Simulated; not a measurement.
Kinetic energies: the exact non-interacting value of the Kohn-Sham orbitals and orbital-free approximations, as 100 (|E| - |E exact|)/|E exact|, negative where the magnitude is too small. Species: Pb2+ [Hg]; Ca [Ar] 4s2; Am2+ [Rn] 5f7; Re22+ [Kr] 4d10 4f7; N4+ [He] 2s1. Calculated with a radial shooting solver on a logarithmic mesh with Libxc functionals: non-relativistic Kohn-Sham, exchange-only B88, spin-polarised, spherical densities, point nucleus. Every spin shell is full or empty, so the densities are truly spherical. Functionals are evaluated on that one density, not self-consistently.

exact (hartree): Pb2+ 19523.4; Ca 676.753; Am2+ 27695.6; Re22+ 15588.2; N4+ 48.3099
Thomas-Fermi: Pb2+ -4.58; Ca -6.95; Am2+ -4.35; Re22+ -4.79; N4+ -9.94
von Weizsacker: Pb2+ -64.89; Ca -43.36; Am2+ -66.59; Re22+ -63.15; N4+ -5.85
TF + vW/9: Pb2+ -0.67; Ca -0.66; Am2+ -0.64; Re22+ -0.70; N4+ +0.53
TF + vW/5: Pb2+ +2.45; Ca +4.38; Am2+ +2.33; Re22+ +2.58; N4+ +8.89
LC94: Pb2+ +0.03; Ca +0.08; Am2+ +0.04; Re22+ +0.01; N4+ +0.33
APBEK: Pb2+ +0.05; Ca +0.20; Am2+ +0.06; Re22+ +0.04; N4+ +0.29
revAPBEK: Pb2+ +0.19; Ca +0.51; Am2+ +0.19; Re22+ +0.19; N4+ +1.11
Perdew 92: Pb2+ -0.67; Ca -0.64; Am2+ -0.63; Re22+ -0.69; N4+ +0.55
LKT: Pb2+ +15.77; Ca +27.90; Am2+ +14.93; Re22+ +16.71; N4+ +55.62
PG1: Pb2+ +12.29; Ca +22.40; Am2+ +11.62; Re22+ +13.07; N4+ +48.32
DePristo-Kress: Pb2+ -0.19; Ca +0.01; Am2+ -0.19; Re22+ -0.20; N4+ -0.10
Ernzerhof: Pb2+ -0.47; Ca -0.14; Am2+ -0.45; Re22+ -0.45; N4+ +3.32

Time and hardware: 5 timed runs behind this took 0.07 to 0.32 s of wall time each (median 0.2 s), on one thread (processor not recorded).
